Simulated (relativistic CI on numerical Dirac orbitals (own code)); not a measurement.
**Energy levels of Lv⁸⁹⁺**

Method of calculation: Dirac-Coulomb-Breit CI, orbitals from a KLI potential per configuration, a model potential for QED, unscaled Slater integrals (own radial code, finite nucleus).

Configuration list (outside the closed core [Ne]): 3s2.3p6.3d9, 3s2.3p5.3d10, 3s.3p6.3d10, 3s2.3p6.3d8.4s, 3s2.3p6.3d8.4p, 3s2.3p6.3d8.4d, 3s2.3p4.3d10.4s, 3s2.3p5.3d9.4s, 3s2.3p6.3d7.4s2, 3s2.3p6.3d8.4f, 3s2.3p4.3d10.4p, 3s2.3p6.3d7.4s.4p, 3s2.3p5.3d9.4p, 3s2.3p4.3d10.4d, 3s2.3p6.3d7.4s.4d, 3s2.3p6.3d8.5s, 3s2.3p6.3d7.4p2, 3s2.3p5.3d8.4s2, 3s2.3p5.3d9.4d, 3s.3p5.3d10.4s, 3s2.3p6.3d8.5p, 3s2.3p6.3d7.4p.4d, 3s2.3p5.3d9.4f, 3s2.3p5.3d8.4s.4p, 3s2.3p6.3d8.5d, 3s.3p6.3d9.4s, 3s2.3p6.3d8.5f, 3s.3p5.3d10.4p, 3s2.3p6.3d8.5g, 3s2.3p6.3d7.4d2, 3s2.3p5.3d8.4s.4d, 3s2.3p5.3d8.4p2, 3s2.3p4.3d9.4s2, 3s.3p5.3d10.4d, 3s2.3p6.3d8.6s, 3s.3p6.3d8.4s2. Levels of other configurations are missing.

| No. | Configuration | Term | J | E (10³ cm⁻¹) | % | Landé g | jj configuration (%) |
| --- | --- | --- | --- | --- | --- | --- | --- |
| 41 | 3s2.3p5.3d9.4s | 2P° | 1/2 | 44538.1 | 78 | 0.788 | 3p3/2^3 3d5/2^5 4s (98) |
| 42 | 3s2.3p5.3d9.4s | 2P° | 3/2 | 44547.3 | 64 | 1.377 | 3p3/2^3 3d5/2^5 4s (99) |
| 43 | 3s2.3p6.3d8.4p | 4G° | 5/2 | 44802.9 | 47 | 0.745 | 3d3/2^2 3d5/2^6 4p1/2 (100) |
| 44 | 3s2.3p6.3d8.4p | 2D° | 3/2 | 44890.6 | 43 | 0.798 | 3d3/2^2 3d5/2^6 4p1/2 (100) |
| 45 | 3s2.3p6.3d8.4p | 2P° | 1/2 | 45206.9 | 55 | 0.639 | 3d3/2^2 3d5/2^6 4p1/2 (100) |
| 46 | 3s2.3p5.3d9.4p | 4D | 7/2 | 45655.1 | 54 | 1.283 | 3p3/2^3 3d5/2^5 4p1/2 (100) |
| 47 | 3s2.3p5.3d9.4p | 2G | 9/2 | 45679.5 | 44 | 1.153 | 3p3/2^3 3d5/2^5 4p1/2 (100) |
| 48 | 3s2.3p6.3d8.4p | 4G° | 11/2 | 45703.2 | 82 | 1.212 | 3d5/2^4 4p3/2 (100) |
| 49 | 3s2.3p6.3d8.4p | 4F° | 9/2 | 45766.1 | 56 | 1.199 | 3d5/2^4 4p3/2 (100) |
| 50 | 3s2.3p6.3d8.4p | 2F° | 7/2 | 45791.9 | 52 | 1.182 | 3d5/2^4 4p3/2 (98) |
| 51 | 3s2.3p6.3d8.4p | 2D° | 5/2 | 45807.6 | 56 | 1.114 | 3d5/2^4 4p3/2 (98) |
| 52 | 3s2.3p5.3d9.4p | 2P | 3/2 | 45813.4 | 31 | 1.273 | 3p3/2^3 3d5/2^5 4p1/2 (99) |
| 53 | 3s2.3p5.3d9.4p | 2F | 5/2 | 45816.9 | 39 | 1.065 | 3p3/2^3 3d5/2^5 4p1/2 (99) |
| 54 | 3s2.3p6.3d8.4p | 2D° | 5/2 | 45884.3 | 55 | 1.219 | 3d5/2^4 4p3/2 (99) |
| 55 | 3s2.3p6.3d8.4p | 2F° | 7/2 | 45903.0 | 47 | 1.221 | 3d5/2^4 4p3/2 (100) |
| 56 | 3s2.3p6.3d8.4p | 2P° | 1/2 | 45941.5 | 60 | 1.006 | 3d5/2^4 4p3/2 (98) |
| 57 | 3s2.3p6.3d8.4p | 2P° | 3/2 | 45949.5 | 50 | 1.196 | 3d5/2^4 4p3/2 (99) |
| 58 | 3s2.3p5.3d9.4p | 4P | 5/2 | 46008.5 | 34 | 1.298 | 3p3/2^3 3d5/2^5 4p1/2 (98) |
| 59 | 3s2.3p5.3d9.4p | 2F | 7/2 | 46051.8 | 39 | 1.133 | 3p3/2^3 3d5/2^5 4p1/2 (99) |
| 60 | 3s2.3p5.3d9.4p | 2D | 3/2 | 46206.9 | 55 | 0.939 | 3p3/2^3 3d5/2^5 4p1/2 (99) |
| 61 | 3s2.3p5.3d9.4p | 2P | 1/2 | 46212.6 | 43 | 1.236 | 3p3/2^3 3d5/2^5 4p1/2 (99) |
| 62 | 3s2.3p6.3d8.4p | 2P° | 3/2 | 46228.5 | 58 | 1.316 | 3d5/2^4 4p3/2 (99) |
| 63 | 3s2.3p6.3d8.4d | 2H | 11/2 | 48018.7 | 46 | 1.066 | 3d5/2^4 4d3/2 (100) |
| 64 | 3s2.3p6.3d8.4d | 4P | 5/2 | 48042.1 | 38 | 1.322 | 3d5/2^4 4d3/2 (98) |
| 65 | 3s2.3p6.3d8.4d | 4F | 7/2 | 48063.1 | 30 | 1.172 | 3d5/2^4 4d3/2 (99) |
| 66 | 3s2.3p6.3d8.4d | 2G | 9/2 | 48074.5 | 31 | 1.108 | 3d5/2^4 4d3/2 (100) |
| 67 | 3s2.3p6.3d8.4d | 2F | 5/2 | 48178.7 | 40 | 1.046 | 3d5/2^4 4d3/2 (99) |
| 68 | 3s2.3p6.3d8.4d | 2D | 3/2 | 48187.1 | 43 | 1.069 | 3d5/2^4 4d3/2 (99) |
| 69 | 3s2.3p6.3d8.4d | 2G | 7/2 | 48204.3 | 41 | 1.015 | 3d5/2^4 4d3/2 (100) |
| 70 | 3s2.3p6.3d8.4d | 4P | 1/2 | 48250.3 | 36 | 1.534 | 3d5/2^4 4d3/2 (99) |
| 71 | 3s2.3p6.3d8.4d | 2D | 3/2 | 48523.8 | 62 | 0.795 | 3d5/2^4 4d3/2 (99) |
| 72 | 3s2.3p5.3d9.4s | 4D° | 5/2 | 48715.1 | 42 | 1.226 | 3p3/2^3 3d3/2^3 3d5/2^6 4s (99) |
| 73 | 3s2.3p5.3d9.4s | 4D° | 3/2 | 48734.0 | 38 | 0.945 | 3p3/2^3 3d3/2^3 3d5/2^6 4s (99) |
| 74 | 3s2.3p5.3d9.4s | 4P° | 1/2 | 48831.5 | 77 | 2.072 | 3p3/2^3 3d3/2^3 3d5/2^6 4s (99) |
| 75 | 3s2.3p5.3d9.4s | 2F° | 7/2 | 48837.1 | 55 | 1.159 | 3p3/2^3 3d3/2^3 3d5/2^6 4s (99) |
| 76 | 3s2.3p5.3d9.4s | 4P° | 3/2 | 48865.3 | 36 | 1.239 | 3p3/2^3 3d3/2^3 3d5/2^6 4s (99) |
| 77 | 3s2.3p5.3d9.4s | 2F° | 5/2 | 48873.3 | 67 | 0.887 | 3p3/2^3 3d3/2^3 3d5/2^6 4s (99) |
| 78 | 3s2.3p5.3d9.4s | 2P° | 1/2 | 48900.7 | 71 | 0.597 | 3p3/2^3 3d3/2^3 3d5/2^6 4s (99) |
| 79 | 3s2.3p6.3d8.4d | 4H | 13/2 | 49739.7 | 82 | 1.177 | 3d5/2^4 4d5/2 (100) |
| 80 | 3s2.3p6.3d8.4d | 2P | 3/2 | 49757.8 | 53 | 1.162 | 3d5/2^4 4d5/2 (100) |
| 81 | 3s2.3p6.3d8.4d | 2F | 7/2 | 49764.6 | 53 | 1.171 | 3d5/2^4 4d5/2 (100) |
| 82 | 3s2.3p6.3d8.4d | 4G | 11/2 | 49788.6 | 64 | 1.178 | 3d5/2^4 4d5/2 (100) |
| 83 | 3s2.3p6.3d8.4d | 2G | 9/2 | 49833.0 | 46 | 1.175 | 3d5/2^4 4d5/2 (100) |
| 84 | 3s2.3p6.3d8.4d | 2D | 5/2 | 49875.0 | 53 | 1.172 | 3d5/2^4 4d5/2 (100) |
| 85 | 3s2.3p6.3d8.4d | 2F | 7/2 | 49917.5 | 54 | 1.175 | 3d5/2^4 4d5/2 (100) |
| 86 | 3s2.3p6.3d8.4d | 4F | 9/2 | 49958.9 | 46 | 1.176 | 3d5/2^4 4d5/2 (100) |
| 87 | 3s2.3p6.3d8.4d | 2P | 1/2 | 49984.5 | 54 | 1.226 | 3d5/2^4 4d5/2 (100) |
| 88 | 3s2.3p6.3d8.4d | 2P | 3/2 | 50000.9 | 49 | 1.183 | 3d5/2^4 4d5/2 (100) |
| 89 | 3s2.3p6.3d8.4d | 2D | 5/2 | 50235.5 | 48 | 1.179 | 3d5/2^4 4d5/2 (99) |
| 90 | 3s2.3p6.3d8.4p | 4G° | 9/2 | 50243.7 | 69 | 1.140 | 3d3/2^3 3d5/2^5 4p3/2 (100) |
| 91 | 3s2.3p6.3d8.4p | 4D° | 5/2 | 50272.1 | 47 | 1.113 | 3d3/2^3 3d5/2^5 4p3/2 (99) |
| 92 | 3s2.3p6.3d8.4p | 4F° | 7/2 | 50278.1 | 58 | 1.136 | 3d3/2^3 3d5/2^5 4p3/2 (100) |
| 93 | 3s2.3p6.3d8.4p | 4D° | 3/2 | 50302.9 | 50 | 0.940 | 3d3/2^3 3d5/2^5 4p3/2 (99) |
| 94 | 3s2.3p6.3d8.4d | 2D | 5/2 | 50317.8 | 55 | 1.176 | 3d5/2^4 4d5/2 (98) |
| 95 | 3s2.3p5.3d9.4p | 4F | 5/2 | 50384.9 | 31 | 0.948 | 3p3/2^3 3d3/2^3 3d5/2^6 4p1/2 (99) |
| 96 | 3s2.3p6.3d8.4p | 4P° | 5/2 | 50390.3 | 43 | 1.233 | 3d3/2^3 3d5/2^5 4p3/2 (100) |
| 97 | 3s2.3p6.3d8.4p | 4D° | 7/2 | 50394.2 | 44 | 1.168 | 3d3/2^3 3d5/2^5 4p3/2 (100) |
| 98 | 3s2.3p5.3d9.4p | 4D | 3/2 | 50397.0 | 30 | 1.017 | 3p3/2^3 3d3/2^3 3d5/2^6 4p1/2 (99) |
| 99 | 3s2.3p6.3d8.4p | 2H° | 11/2 | 50404.5 | 82 | 1.096 | 3d3/2^3 3d5/2^5 4p3/2 (100) |
| 100 | 3s2.3p6.3d8.4p | 2P° | 3/2 | 50444.9 | 36 | 1.052 | 3d3/2^3 3d5/2^5 4p3/2 (99) |
| 101 | 3s2.3p6.3d8.4p | 2P° | 1/2 | 50464.7 | 37 | 0.909 | 3d3/2^3 3d5/2^5 4p3/2 (99) |
| 102 | 3s2.3p6.3d8.4p | 2F° | 5/2 | 50469.1 | 79 | 0.890 | 3d3/2^3 3d5/2^5 4p3/2 (99) |
| 103 | 3s2.3p5.3d9.4p | 4D | 1/2 | 50486.2 | 74 | 0.193 | 3p3/2^3 3d3/2^3 3d5/2^6 4p1/2 (99) |
| 104 | 3s2.3p6.3d8.4p | 2G° | 7/2 | 50494.0 | 44 | 1.028 | 3d3/2^3 3d5/2^5 4p3/2 (99) |
| 105 | 3s2.3p6.3d8.4p | 2G° | 9/2 | 50507.4 | 67 | 1.064 | 3d3/2^3 3d5/2^5 4p3/2 (100) |
| 106 | 3s2.3p6.3d8.4p | 4D° | 5/2 | 50511.0 | 57 | 1.287 | 3d3/2^3 3d5/2^5 4p3/2 (100) |
| 107 | 3s2.3p5.3d9.4p | 2G | 7/2 | 50513.1 | 41 | 0.970 | 3p3/2^3 3d3/2^3 3d5/2^6 4p1/2 (99) |
| 108 | 3s2.3p6.3d8.4p | 2P° | 1/2 | 50529.4 | 48 | 1.250 | 3d3/2^3 3d5/2^5 4p3/2 (99) |
| 109 | 3s2.3p5.3d9.4p | 4D | 3/2 | 50547.4 | 25 | 0.994 | 3p3/2^3 3d3/2^3 3d5/2^6 4p1/2 (99) |
| 110 | 3s2.3p6.3d8.4p | 4S° | 3/2 | 50549.7 | 36 | 1.433 | 3d3/2^3 3d5/2^5 4p3/2 (100) |

Energies count from the lowest computed level; ° marks odd parity. Filled j subshells are mostly left out of the jj labels.

The mean weight of the leading LS term, summed over parents, in these 70 levels is 51 %, and that of the leading jj configuration (from the same eigenvectors) 99 %, so jj coupling describes them better and the LS labels are nominal.

At this charge energies of transitions that change n are usually good to better than 1 %, and those within a shell (Δn = 0) to a few per cent.

LS names give the leading component of a level, which can be under half, so a name can repeat, a term be missing and a line seem to break the LS rules.

The calculation behind this needed 3.8 s of wall time on one thread (processor not recorded).
